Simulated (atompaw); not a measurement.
**fluorine (F): PAW (atompaw) pseudisation with PBE, scalar-relativistic reference atom.**

| Property | Result |
| --- | --- |
| Element | F (Z = 9) |
| Generator | atompaw 4.2.0.5 |
| Type | PAW |
| Functional | PBE |
| Relativity | scalar-relativistic |
| Frozen core | [He] |
| Valence charge | 7 |
| Reference configuration | 2s2 2p4.75 (charge +0.25) |
| Partial waves | 2s (bound): rc 1.35 bohr; 2s channel at -1.8 Ry: rc 1.35 bohr; 2p (bound): rc 1.35 bohr; 2p channel at 0.2 Ry: rc 1.35 bohr; 3d channel at 0.4 Ry: rc 1.35 bohr |
| Local potential | troulliermartins scheme with l = 3 at 1 Ry, radius 1.00 bohr |
| Core correction | smooth core density matched at 0.90 bohr |
| Augmentation charge | sinc compensation charge, radius 1.10 bohr; PAW radius 1.35 bohr; waves and projectors: custom rrkj gramschmidtortho |

All-electron outer shells of the reference configuration (PBE, scalar-relativistic, ld1.x):

```tsv
shell	level (eV)	outermost node (bohr)	outermost maximum (bohr)
1s	-668.02	–	0.11
2s	-33.94	0.24	0.76
2p	-15.05	–	0.70
```

Does the generator finish with these settings?

No. atompaw 4.2.0.5 stopped with "atompaw: The overlap operator has at least one negative eigenvalue!": the overlap operator built from these waves and projectors is not positive definite.

Time and hardware: the atompaw run behind this lasted 0.67 s of wall time on one thread (processor not recorded).
